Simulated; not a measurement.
`F[CH2][SnH2][Cl]` + `FBS` → `FBSCF` + `[Cl][SnH3]`  (substitution at a C–Sn bond)

Program: an electronic-structure code. Geometries: PBE0-D4/def2-TZVP. ΔE: electronic, gas phase. CCSD(T)/CBS is the MP2 limit (def2-TZVPP, def2-QZVPP) plus CCSD(T) − MP2 in def2-TZVPP, frozen cores. This one scheme is used for every species. DFT in def2-TZVPP. Elements past krypton have def2 core potentials. For Sn outer-core shells are correlated without core-valence functions, which leaves a few kJ/mol of doubt a bond. Each species was taken in one conformer, which may not be the lowest.

```csv
level,ΔE (kJ/mol)
r2SCAN,6.5
CCSD(T)/def2-TZVPP,10.8
```

(1) What does CCSD(T)/CBS give? (An estimate is asked.)

Largest T1 diagnostic among the species: 0.014.

## Answers

(1) The calculation gave: +13.4 kJ/mol. The listed levels differ from it by -6.9, -2.6 kJ/mol.

In def2-TZVPP, CCSD(T) changes the Hartree–Fock value by +5.9 kJ/mol (the triples alone add −0.5 kJ/mol) and MP2 changes it by +6.8 kJ/mol.

CCSD(T)/CBS has its own doubt, a few kJ/mol and more with outer-core shells, so smaller differences from it don't rank the levels.

Wall-clock times of runs on species here (5 to 8 atoms): PBE0-D4/def2-TZVPP single point (4 runs), 0.65 to 3.8 s each on 2 to 4 threads; CCSD(T)/def2-QZVPP single point, 3.1 min on 2 threads. The processor was Arm Neoverse V1 (where recorded). Some hosts were shared, and the program was a development build.
